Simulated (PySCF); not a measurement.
Here is a job for PySCF.
```python
from pyscf import gto, scf, dft

mol = gto.Mole()
mol.atom = '''
    F     0.45690464    0.39807113    1.80993668
    Si    0.30898621    0.38725255    0.21641290
    Cl   -0.55730467    2.09701625   -0.32528909
    Cl    2.11932772    0.09259293   -0.56013858
    Br   -0.99978116   -1.32078663   -0.12191258
'''
mol.basis = 'sto-3g'
mol.verbose = 4
mol.max_memory = 1800
mol.build()

mf = dft.RKS(mol)
mf.xc = 'r2scan'
mf = mf.density_fit(auxbasis='def2-universal-jkfit')
mf.kernel()
```

Question: What does this run give for the HOMO-LUMO gap, HOMO energy, total energy, Mulliken (on the basis functions themselves) charges in atom order, nuclear repulsion energy, number of basis functions?

Answer: 
| Property | Result |
|---|---|
| HOMO-LUMO gap | 6.44 eV |
| HOMO energy | -5.35 eV |
| total energy | -3841.109034 Ha |
| Mulliken (on the basis functions themselves) charges in atom order | F1 -0.19, Si2 0.90, Cl3 -0.29, Cl4 -0.29, Br5 -0.14 |
| nuclear repulsion energy | 626.9818 Eh |
| number of basis functions | 50 |
